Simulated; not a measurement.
The same path of BClFH + ClH (6 atoms, charge 0, multiplicity 1) was run twice with different band settings. Lost on the way: B1–H2, Cl5–H6. Made: B1–Cl5, H2–H6.

Method: RKS B3LYP-D4/cc-pVDZ.

Relaxed end points:

```xyz
6
Properties=species:S:1:pos:R:3
B 0.041 0.423 -0.186
H 0.287 0.913 0.878
F 1.006 0.146 -1.051
Cl -1.632 0.125 -0.670
Cl 0.323 -2.372 1.457
H -0.888 -2.135 1.863
```

```xyz
6
Properties=species:S:1:pos:R:3
B -0.011 -0.741 -0.578
H -0.039 0.442 2.198
F 0.926 0.189 -0.472
Cl -1.620 -0.278 -1.103
Cl 0.391 -2.408 -0.200
H -0.511 -0.103 2.444
```

Common settings: climbing image yes; spring 5.0 eV/Å²; optimiser quadratic models (default); start path through a guess of the saddle point; force threshold 0.05 eV/Å; iteration limit 60; end points relaxed.

| run | movable images |
| --- | --- |
| 1 | 5 |
| 2 | 1 |

**Question.** What does each run give, and how far can it be trusted?

**Answer.** Run 1: converged after 27 iterations, highest image 1.079 eV above the first end. A vibrational analysis at the climbing image gives one clearly imaginary mode, 941i cm⁻¹: a first-order saddle point.
Run 2: converged after 11 iterations, highest image 1.079 eV above the first end. Neighbouring images differ by up to 1.6 eV, so the band resolves the path poorly. Another band between the same ends (5 images) ends at a top of the same energy, where a vibrational analysis finds 1 clearly imaginary mode. So few images can step over the top or miss a turn of the path.
The orbitals stay closed-shell, which can raise the energy where a bond breaks towards radicals; this wasn't checked here.

Wall time of the runs: B3LYP-D4/cc-pVDZ vibrational analysis, 66 s; B3LYP-D4/cc-pVDZ relaxation (2 runs, 6 atoms), 53 to 89 s each; B3LYP-D4/cc-pVDZ path search (2 runs, 6 atoms), 37 s to 6 min each. They ran on one thread of Arm Neoverse V2. Launch command: `dft run input.yaml --threads 1 --pin off --max-ram 2048MiB --backend cpu --events-out ev --progress --plain --runs-dir out`. This isn't a like-for-like benchmark. The hosts were shared, so the times are rough. The program was a development build.
